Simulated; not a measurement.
A single point on `CO[SiH](O)S`.

```yaml
crystal:
  periodic: [false, false, false]
  atoms:
    - {symbol: C, position_ang: [-1.172175, -1.222117, 0.417711]}
    - {symbol: O, position_ang: [0.107527, -0.638273, 0.530828]}
    - {symbol: Si, position_ang: [0.462741, 0.888416, 0.063727]}
    - {symbol: O, position_ang: [2.047487, 1.089204, 0.400006]}
    - {symbol: S, position_ang: [0.107228, 1.252663, -1.998359]}
    - {symbol: H, position_ang: [-1.911775, -0.681820, 1.018459]}
    - {symbol: H, position_ang: [-1.508837, -1.236188, -0.623678]}
    - {symbol: H, position_ang: [-1.109950, -2.248057, 0.782816]}
    - {symbol: H, position_ang: [-0.409906, 1.860742, 0.764364]}
    - {symbol: H, position_ang: [2.408574, 0.501484, 1.067010]}
    - {symbol: H, position_ang: [1.044586, 0.377046, -2.402284]}
basis:
  gaussian: {orbitals: def2-QZVPP}
correlation: {method: mp2}
```

```sh
$ dft run in.yaml --threads 4 --pin off --events-out ev --progress --plain --max-ram 10444MiB
```

It prints (some lines left out):

```
Functional definition: HF
2941 factors; integrals over basis functions are off by at most 8.1e-4 eV
mean field evaluation 1: about -23882.0332 eV, gradient 4.7e1 eV
mean field evaluation 2: about -23882.1967 eV, gradient 4.7e1 eV
mean field evaluation 4: about -23886.5926 eV, gradient 4.1e0 eV
mean field evaluation 8: about -23886.6614 eV, gradient 3.3e-1 eV
mean field -23886.66198056 eV, -877.8186368246 hartree, gradient 6.3e-6 eV, S^2 0.000000; 0 other end points of the search recorded, 0 dependent functions left out
13 core orbitals not correlated: weight in the atoms' cores, before any rotation towards them, 1.000 or more for the frozen orbitals, at most 0.000 for the correlated occupied ones
reference -23886.66198056 eV, -877.8186368246 hartree; 16, 16 occupied and 462, 462 virtual orbitals, 2941 factors
second order -27.87125053 eV of doubles, -0.00000000 eV of singles
Total energy: -23914.53323109 eV, -878.8428863897 hartree
```

It took 25 s on 4 threads of an Arm Neoverse V1 on a shared host, with 3.1 GiB of host memory at the peak.
